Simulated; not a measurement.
Two members of one family (Series GeH3X), computed with an electronic-structure code in the gas phase. The two geometries come from different levels. Binding counts from free atoms in the multiplicity of their measured ground term, without zero-point energy. A dash marks a value that wasn't run or was left out as unsound. The structures are stationary points that may keep the symmetry of their start.

First: Ge(NMe2)H3 (singlet, charge 0, PBE-D4/def2-SVP geometry).

Cartesian coordinates in Å:
```
Ge 1.252 -1.087 0.391
N 0.008 0.281 0.209
C -1.357 0.011 0.614
C 0.111 1.135 -0.957
H -1.890 0.965 0.830
H -1.379 -0.595 1.543
H -1.966 -0.531 -0.158
H 1.173 1.359 -1.188
H -0.353 0.705 -1.884
H -0.398 2.108 -0.768
H 1.093 -1.640 1.831
H 2.646 -0.449 0.167
H 1.060 -2.261 -0.630
```

| level | HOMO (eV) | LUMO (eV) | gap (eV) | vertical IE (eV) | vertical triplet (eV) | binding per atom (eV) |
| --- | --- | --- | --- | --- | --- | --- |
| PBE-D4/def2-SVP | -4.75 | 0.01 | 4.76 | – | – | 3.57 |
| PBE-D4/def2-TZVP | -4.90 | -0.28 | 4.62 | 8.06 | 4.83 | 3.54 |
| r2SCAN-D4/def2-TZVP | -5.13 | 0.11 | 5.24 | 8.00 | 4.90 | 3.50 |
| PBE0-D4/def2-SVP | -6.09 | 0.87 | 6.96 | – | – | 3.52 |
| PBE0-D4/def2-TZVP | -6.20 | 0.55 | 6.75 | 8.13 | 5.05 | 3.50 |

Second: GeH3(NHEt) (singlet, charge 0, r2SCAN-D4/def2-SVP geometry).

```
atom   x (Å)   y (Å)   z (Å)
 Ge1   1.307  -0.707   1.584
  H2   2.823  -0.886   1.431
  H3   0.974   0.391   2.606
  H4   0.679  -2.037   2.073
  N5   0.676  -0.132  -0.045
  C6  -0.751   0.092  -0.226
  C7  -1.029   0.876  -1.501
  H8   1.077  -0.642  -0.833
  H9  -1.348  -0.848  -0.237
 H10  -1.118   0.669   0.644
 H11  -0.490   1.836  -1.488
 H12  -2.106   1.075  -1.620
 H13  -0.694   0.313  -2.389
```

Q: Estimate the same table for the second.

A: 
```tsv
level	HOMO (eV)	LUMO (eV)	gap (eV)	vertical IE (eV)	vertical triplet (eV)	binding per atom (eV)
PBE-D4/def2-SVP	-5.08	0.10	5.19	–	–	3.59
PBE-D4/def2-TZVP	-5.27	-0.24	5.03	8.55	5.14	3.57
r2SCAN-D4/def2-TZVP	-5.54	0.20	5.73	8.54	5.21	3.52
PBE0-D4/def2-SVP	-6.50	0.96	7.46	–	–	3.55
PBE0-D4/def2-TZVP	-6.63	0.58	7.21	8.66	5.36	3.53
```

Wall times with 13 atoms in the input: PBE-D4/def2-SVP single point (2 runs), 0.6 to 1.8 s each; PBE0-D4/def2-SVP single point (2 runs), 0.7 to 2.3 s each; PBE-D4/def2-TZVP single point (6 runs), 0.85 to 5.5 s each; r2SCAN-D4/def2-TZVP single point (6 runs), 1.4 to 10 s each; PBE0-D4/def2-TZVP single point (6 runs), 1.9 to 8.5 s each; PBE-D4/def2-SVP relaxation, 11 s; r2SCAN-D4/def2-SVP relaxation, 12 s. They ran on 4 threads of Intel Xeon 6975P-C or Intel Xeon at 2.5 GHz. Each time covers all that its run computed. The hosts were shared, so the times are rough. The program was a development build.
